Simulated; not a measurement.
Reactions of CH8ClNSi2, SMILES `C[SiH2]N[SiH2]Cl`.

Calculated with an electronic-structure code (gas phase, PBE0-D4/def2-TZVP geometries, no zero-point term in ΔE). CBS: MP2 limit from def2 TZ/QZ plus the TZ coupled-cluster correction, frozen cores. This one scheme is used for every species. Functionals use def2-TZVPP. Open shells (•) are unrestricted, without spin–orbit coupling. Each species was taken in one conformer, which may not be the lowest.

```tsv
reaction	PBE-D4 (kcal/mol)	r2SCAN-D4 (kcal/mol)	CCSD(T)/CBS(def2) (kcal/mol)
`C[SiH2]N[SiH2]Cl` + `B1CN[SiH2]1` → `CN1CB[SiH2]1` + `[SiH3]N[SiH2]Cl`	15.8	16.9	17.0
`C[SiH2]N[SiH2]Cl` + NH₃ → `N[SiH2]N[SiH2]Cl` + CH₄	-14.1	-15.6	-15.4
`C[SiH2]N[SiH2]Cl` → `[CH2]` (triplet) + `[SiH3]N[SiH2]Cl`	117.3	110.9	115.7
`C[SiH2]N[SiH2]Cl` → `[NH][SiH2]Cl`• + `C[SiH2]`•	112.4	110.5	119.9
`C[SiH2]N[SiH2]Cl` + H–F → `F[SiH2]N[SiH2]Cl` + CH₄	-34.0	-37.2	-35.9
`C[SiH2]N[SiH2]Cl` + H–F → `C[SiH2]N[SiH2]F` + HCl	-8.4	-10.4	-9.8
`C[SiH2]N[SiH2]Cl` + `BS[SiH2]C` → `[SiH3]N[SiH2]Cl` + `CBS[SiH2]C`	-1.0	-0.8	-0.5
`C[SiH2]N[SiH2]Cl` + CH₃OH → `CO[SiH2]N[SiH2]Cl` + CH₄	-24.8	-27.2	-27.0
`C[SiH2]N[SiH2]Cl` + `CC=N` → `C/C=N\[SiH2]Cl` + `C[SiH2]N`	5.3	5.7	7.3
`C[SiH2]N[SiH2]Cl` → `C[SiH2]N` + `[SiH]Cl`	62.3	68.4	65.3
```

Largest T1 diagnostic: 0.013, for `[SiH]Cl`.

Wall times of runs on species here: PBE0-D4/def2-TZVP vibrational analysis (17 runs), 1.2 s to 4.5 min each. They ran on 2 to 4 threads of various AMD EPYC, Arm Neoverse and Intel Xeon processors (where recorded). Some shared hosts; development build.
